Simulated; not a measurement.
Q: All-electron atom: Pu II in [Rn] 5f6 7s1. All-electron calculation, Dirac Kohn-Sham, Slater X-alpha with alpha = 0.675, spin-unpolarised, spherical densities, finite nucleus; open shells fill j = l - 1/2 first; Fermi nuclear charge, rms radius 5.8948 fm. Program: a radial shooting solver on a logarithmic mesh with Libxc functionals.

Spin-orbit splittings of the eigenvalues, e(l+1/2) - e(l-1/2), with zeta = 2 splitting/(2l+1) and mean radii in bohr:

shell  occ.  splitting (eV)  zeta (eV)  <r> j=l-1/2  <r> j=l+1/2
2p        6            4257       2838      0.04414      0.05464
3p        6           986.4      657.6       0.1337       0.1526
3d       10           198.0      79.19       0.1313       0.1369
4p        6               ?          ?       0.3070       0.3442
4d       10           47.57      19.03       0.3399       0.3509
4f       14           12.63      3.609       0.3379       0.3433
5p        6           63.56      42.37       0.6636       0.7438
5d       10           9.431      3.772       0.8287       0.8572
5f        6          0.9990     0.2854        1.415        1.481
6p        6           9.866      6.577        1.597        1.860

Estimate the 4p splitting.

A: 260.2 eV (zeta = 173.5 eV).

The run behind this needed 0.15 s (wall time) on one thread (processor not recorded).
